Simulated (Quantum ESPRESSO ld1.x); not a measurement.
The francium ion Fr+, 86 electrons, occupied as [Rn]. Method: scalar-relativistic Kohn-Sham, PBE, spin-unpolarised, spherical densities, point nucleus; computed with ld1.x of Quantum ESPRESSO 7.5.

Normalised radial functions P(r) = r R(r), r in bohr:

r              4d       5s       6s
0.001782   0.0002   0.1722   0.0711
0.002454   0.0005   0.2044   0.0844
0.003407   0.0011   0.2356   0.0973
0.004692   0.0026   0.2574   0.1063
0.006461   0.0060   0.2599   0.1073
0.008898   0.0138   0.2281   0.0941
0.01235    0.0318   0.1426   0.0588
0.01701    0.0695  -0.0017  -0.0009
0.02343    0.1453  -0.1899  -0.0786
0.03252    0.2900  -0.3598  -0.1486
0.04478    0.5191  -0.3805  -0.1566
0.06167    0.8151  -0.1447  -0.0584
0.08493    1.0513   0.2909   0.1216
0.1179     0.9538   0.5659   0.2322
0.1624     0.2722   0.2234   0.0841
0.2236    -0.8433  -0.5441  -0.2322
0.3104    -1.7076  -0.7474  -0.2852
0.4275    -1.6510   0.1644   0.1303
0.5887    -0.9468   1.2221   0.4827
0.8107    -0.3147   1.3048   0.1753
1.125     -0.0517   0.6493  -0.5516
1.55      -0.0038   0.1646  -0.9003
2.134     -0.0001   0.0193  -0.6901
2.963     0.0000   0.0008  -0.2944
4.08      0.0000   0.0000  -0.0708
5.619      0.0000   0.0000  -0.0083
7.738      0.0000   0.0000  -0.0004
10.74      0.0000   0.0000  0.0000
14.79      0.0000   0.0000  0.0000

4d: eigenvalue -560.69 eV, 1 radial node at r = 0.177 bohr, <r> = 0.391 bohr, 90 % of the charge inside 0.580 bohr. 5s: eigenvalue -227.10 eV, 4 radial nodes at r = 0.0170, 0.0691, 0.179, 0.409 bohr, <r> = 0.750 bohr, 90 % of the charge inside 1.06 bohr. 6s: eigenvalue -33.740 eV, 5 radial nodes at r = 0.0169, 0.0689, 0.177, 0.394, 0.880 bohr, <r> = 1.76 bohr, 90 % of the charge inside 2.52 bohr.

The run behind this took 0.91 s of wall time on one thread (processor not recorded).
